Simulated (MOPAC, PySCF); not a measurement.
Isomers of CH5NSi2. All species are isolated molecules in the gas phase. One relaxed conformer stands for each flexible species; it need not be the lowest. Strings in code marks are SMILES.

Quantity: electronic energy of isomers of CH5NSi2 relative to `C1=N[SiH2][SiH2]1`, in kJ/mol. Semi-empirical values (MOPAC) are differences of heats of formation.

Level 1: B3LYP-D3(BJ)/def2-TZVP (PySCF)
Level 2: PBE-D3(BJ)/def2-TZVP // B3LYP-D3(BJ)/def2-TZVP (PySCF)
Level 3: HF/3-21G // B3LYP-D3(BJ)/def2-TZVP (PySCF)
Level 4: PM7 // B3LYP-D3(BJ)/def2-TZVP (MOPAC)

| species | level 1 | level 2 | level 3 | level 4 |
|---|---|---|---|---|
| `C1N=[SiH][SiH2]1` | 88.3 | 70.5 | 118.1 | 119.1 |
| `N=C=[SiH][SiH3]` | 82.0 | 72.1 | 66.8 | 190.3 |
| `[SiH2]=CN=[SiH2]` (Si–C–N–Si torsion 180°) | 141.8 | 139.9 | 160.5 | 98.8 |
